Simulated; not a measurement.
# Molecular dynamics of ClH6NSi2

The input (input.yaml):

```yaml
crystal:
  periodic: [false, false, false]
  atoms:
    - { symbol: Si, position_ang: [0.059012, 0.061432, -0.050672] }
    - { symbol: Si, position_ang: [0.001165, -0.070093, 2.288329] }
    - { symbol: H, position_ang: [-1.385553, -0.372681, 2.771425] }
    - { symbol: H, position_ang: [0.922487, -1.164424, 2.747502] }
    - { symbol: H, position_ang: [0.459936, 1.224185, 2.895438] }
    - { symbol: "N", position_ang: [1.715849, 0.205014, -0.540553] }
    - { symbol: H, position_ang: [2.392151, -0.471199, -0.18204] }
    - { symbol: H, position_ang: [1.920059, 0.426479, -1.517154] }
    - { symbol: H, position_ang: [-0.655615, 1.242343, -0.629143] }
    - { symbol: Cl, position_ang: [-0.972093, -1.627754, -0.80763] }
basis:
  gaussian: { orbitals: "6-31G*" }
hamiltonian:
  xc: pbe
  dispersion: d4
md:
  timestep: 4.0
  n_steps: 40
  ensemble: nve
  temperature: 400.0
  initial_velocities: maxwell_boltzmann
  seed: 598731
```

Launched with:

```bash
$ dft run input.yaml --threads 1 --pin off --max-ram 2048MiB --backend cpu --events-out ev --progress --plain --runs-dir out
```

It starts from a relaxed structure.

Output, in part (step lines, the closing report, with atoms numbered from 0):

```
md step     0: t =     0.00 fs  T =   400.0 K  F+E_penalty+E_count = -29850.92933609 eV  E_kin = 0.413632 eV  conserved = -29850.51570409 eV  (27 SCF iters)
[... lines left out ...]
Total energy: -29833.11369526 eV, -1096.3467066902 hartree
Atom 0 at    -2.444449     0.922342     1.146331 Å, force    -0.827275     3.313152     1.086331 eV/Å
Atom 1 at    -0.121568     0.729780     1.727608 Å, force    -1.964961     1.588590    -1.150668 eV/Å
Atom 2 at     0.717889    -0.084344     2.564942 Å, force     0.526651    -0.870654     0.540510 eV/Å
Atom 3 at    -7.913383   -19.364476     1.123234 Å, force     0.000059     0.000126     0.000016 eV/Å
Atom 4 at     0.308048     2.234447     1.825744 Å, force     0.165083    -1.133930    -0.537323 eV/Å
Atom 5 at    -2.737345     2.840383     1.189321 Å, force     0.508704    -4.886417    -0.299353 eV/Å
Atom 6 at   109.660044  -100.979397    79.639477 Å, force    -0.000001     0.000001    -0.000000 eV/Å
Atom 7 at    23.380966    -8.067286  -142.547880 Å, force    -0.000001    -0.000000     0.000001 eV/Å
Atom 8 at    -3.278785    -0.476075     1.077692 Å, force     0.622383     1.501870    -0.011954 eV/Å
Atom 9 at    -0.521953    -0.355932    -0.220839 Å, force     0.969358     0.487263     0.372441 eV/Å
Dipole moment:    -3.359066     3.415959     2.223288 e Å
```

The steps, from the saved trajectory:

```csv
time (fs),T (K),potential energy less start (eV),conserved less start (meV/atom)
0,400,0.000,0.00
4,290,0.282,16.88
8,216,0.563,37.23
12,324,1.519,143.99
16,25141,6.874,3245.76
20,123880,13.699,14138.76
24,123316,14.527,14163.21
28,123953,13.557,14132.07
32,123537,14.040,14137.44
36,122760,14.921,14145.14
40,122406,15.128,14129.23
44,122085,15.456,14128.80
48,121785,15.833,14135.47
52,121705,15.866,14130.52
56,121521,16.335,14158.39
60,121507,16.630,14186.40
64,121346,16.851,14191.90
68,121926,15.986,14165.38
72,123316,16.387,14349.23
76,126960,17.452,14832.51
80,124151,20.214,14818.23
84,123488,20.977,14825.98
88,124721,19.518,14807.58
92,124405,20.002,14823.23
96,123845,20.585,14823.77
100,123419,21.137,14834.80
104,123309,21.224,14832.14
108,123396,21.210,14839.69
112,123738,20.797,14833.82
116,124340,20.117,14828.11
120,125039,19.334,14822.11
124,124912,19.210,14796.58
128,123741,21.102,14864.62
132,125166,18.997,14801.52
136,125705,18.697,14827.31
140,125224,19.229,14830.73
144,124806,19.636,14828.20
148,124658,19.893,14838.62
152,124869,19.654,14836.53
156,125462,19.137,14846.18
160,126597,17.816,14831.39
```

All steps were run. The conserved energy changed by up to 15000 meV per atom, so the integration failed: the time step of 4 fs is too long for the fastest motions that this run met, and the later frames carry no physical meaning.

Parted: Si1–Cl10 2.12 → 2.68 Å, Si2–H4 1.50 → 21.56 Å, N6–H7 1.02 → 171.95 Å, N6–H8 1.02 → 146.50 Å. Joined: Si2–Cl10 3.60 → 2.27 Å. It ends as ClH3NSi2 + H + H + H. Pairs count as bonded within 1.25 times the sum of covalent radii (0.12 Å more for H–H).

Last frame:

```xyz
10
Properties=species:S:1:pos:R:3
Si -2.444 0.922 1.146
Si -0.122 0.730 1.728
H 0.718 -0.084 2.565
H -7.913 -19.364 1.123
H 0.308 2.234 1.826
N -2.737 2.840 1.189
H 109.660 -100.979 79.639
H 23.381 -8.067 -142.548
H -3.279 -0.476 1.078
Cl -0.522 -0.356 -0.221
```

Time of the run: 14 min on 1 thread of Intel(R) Xeon(R) Platinum 8488C (Sapphire Rapids), on a shared host, peak memory 0.19 GiB.
